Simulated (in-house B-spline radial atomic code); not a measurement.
Whole-atom quantities along the 112-electron series, configuration [Rn] 5f14 6d10 7s2. Computed with an all-electron radial atomic-structure program (B-spline basis): non-relativistic Hartree-Fock, average of the configuration, point nuclei.

For ions that NIST doesn't list, the configuration is carried over from the isoelectronic series.

This level leaves out relativity, spin-orbit splitting included, which matters for heavy ions.

```json
{"ion": "Cn", "Z": "112", "E/Z² (Eh)": "-3.2635", "Σ<r²> (bohr²)": "92.555", "n(0)/Z³ (bohr⁻³)": "0.7264", "Lamb diamagnetic shielding (ppm)": "15381", "repulsion over attraction": "0.15635"}
{"ion": "Fl2+", "Z": "114", "E/Z² (Eh)": "?", "Σ<r²> (bohr²)": "?", "n(0)/Z³ (bohr⁻³)": "?", "Lamb diamagnetic shielding (ppm)": "?", "repulsion over attraction": "?"}
{"ion": "Mc3+", "Z": "115", "E/Z² (Eh)": "-3.2955", "Σ<r²> (bohr²)": "63.555", "n(0)/Z³ (bohr⁻³)": "0.72705", "Lamb diamagnetic shielding (ppm)": "15916.1", "repulsion over attraction": "0.15469"}
{"ion": "Lv4+", "Z": "116", "E/Z² (Eh)": "-3.3059", "Σ<r²> (bohr²)": "58.599", "n(0)/Z³ (bohr⁻³)": "0.72727", "Lamb diamagnetic shielding (ppm)": "16093.6", "repulsion over attraction": "0.15407"}
{"ion": "Ts5+", "Z": "117", "E/Z² (Eh)": "?", "Σ<r²> (bohr²)": "?", "n(0)/Z³ (bohr⁻³)": "?", "Lamb diamagnetic shielding (ppm)": "?", "repulsion over attraction": "?"}
{"ion": "Og6+", "Z": "118", "E/Z² (Eh)": "-3.3265", "Σ<r²> (bohr²)": "51.012", "n(0)/Z³ (bohr⁻³)": "0.72768", "Lamb diamagnetic shielding (ppm)": "16447.7", "repulsion over attraction": "0.15278"}
```

Q: Fill in the row of Fl2+.

A: E/Z² (Eh): -3.2849; Σ<r²> (bohr²): 69.822; n(0)/Z³ (bohr⁻³): 0.72684; Lamb diamagnetic shielding (ppm): 15738.3; repulsion over attraction: 0.15528.

Q: Fill in the row of Ts5+.

A: E/Z² (Eh): -3.3162; Σ<r²> (bohr²): 54.5; n(0)/Z³ (bohr⁻³): 0.72748; Lamb diamagnetic shielding (ppm): 16270.8; repulsion over attraction: 0.15343.

Q: With what power of Z does the column «Σ<r²> (bohr²)» change over this range?

A: A fit of the logarithm of its size against log Z from Z = 112 to 118 has slope -11.23. Unscreened non-relativistic hydrogenic orbitals would give -2.

Time and hardware: 6 timed runs behind this needed 0.1 to 0.15 s of wall time each (median 0.12 s), on one thread (processor not recorded).
